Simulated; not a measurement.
Cost and result for the atomization energy of CHCl2GeN (`N#[C][GeH]([Cl])[Cl]`) (6 atoms, 5 bonds).

Total charge 0; spin multiplicity 1. Correlated methods include outer-core shells of Ge, which these sets cover unevenly. Scalar relativity is left out up to krypton. The geometry is a stationary point of PBE0-D4/def2-TZVP. Program: an electronic-structure code. All runs use 4 threads of an AMD EPYC 9R45 on a shared host. Times are those of one run each, without the atoms' runs, and a repeat can differ threefold. Electronic energies, without spin–orbit coupling; frozen cores. CCSD(T)/CBS adds CCSD(T) − MP2 in def2-TZVPP to the MP2 limit, and its time is that of the two runs behind it. T1 = 0.011. With those shells the extrapolation isn't a true limit. B3LYP takes the VWN-RPA correlation (the form of Gaussian; ORCA's B3LYP/G).

CCSD(T)/CBS is a level of theory with its own doubt, some kJ/mol a heavy atom from the limit and from the frozen cores, so smaller differences don't rank the functionals.

```tsv
level	functions	wall time	atomization (kJ/mol)	difference from CCSD(T)/CBS	per bond
LDA (SPW92)/def2-TZVPP	208	0.45 s	2527.1	365.0	73.0
revPBE-D4/def2-TZVPP	208	0.65 s	2166.7	4.6	0.9
PBE-D4/def2-TZVPP (with forces)	208	0.75 s	2240.8	78.7	15.7
PBE0-D4/def2-TZVPP	208	1.1 s	2166.5	4.4	0.9
r2SCAN-D4/def2-TZVPP (with forces)	208	1.4 s	2164.1	2.0	0.4
B3LYP-D4/def2-TZVPP (with forces)	208	1.6 s	2136.7	-25.4	-5.1
PBE-QIDH/def2-TZVPP	208	1.8 s	2156.1	-6.0	-1.2
CCSD(T)/def2-SVP	101	1.8 s	1998.9	-163.2	-32.6
ωB97X-V/def2-TZVPP	208	2.2 s	2177.7	15.6	3.1
ωB97M-V/def2-TZVPP (with forces)	208	3.2 s	2166.8	4.7	0.9
MP2/def2-QZVPP	373	6 s	2233.0	70.9	14.2
CCSD(T)/def2-TZVPP	208	27 s	2100.4	-61.7	-12.3
CCSD(T)/CBS(def2)	–	33 s	2162.1	0.0	0.0
```

From r2SCAN to r2SCAN0 (25 % exact exchange), in def2-TZVPP and without D4, the atomization energy moves by −68.4 kJ/mol: exact exchange takes away binding that semilocal exchange gives to molecules. The D4 term adds +30.3 kJ/mol with B3LYP and +15.9 kJ/mol with PBE0; it sums over pairs of atoms, weighted by their polarisabilities, and B3LYP, whose exchange is more repulsive, gets the larger term. In def2-TZVPP, CCSD(T) changes the Hartree–Fock value by +671.5 kJ/mol (the triples alone add +63.1 kJ/mol) and MP2 changes it by +768.5 kJ/mol; breaking electron pairs costs correlation energy, which Hartree–Fock lacks.

For some Ge, Se and Sn compounds the MP2-based and the directly extrapolated limit differ by 10 to 25 kJ/mol.
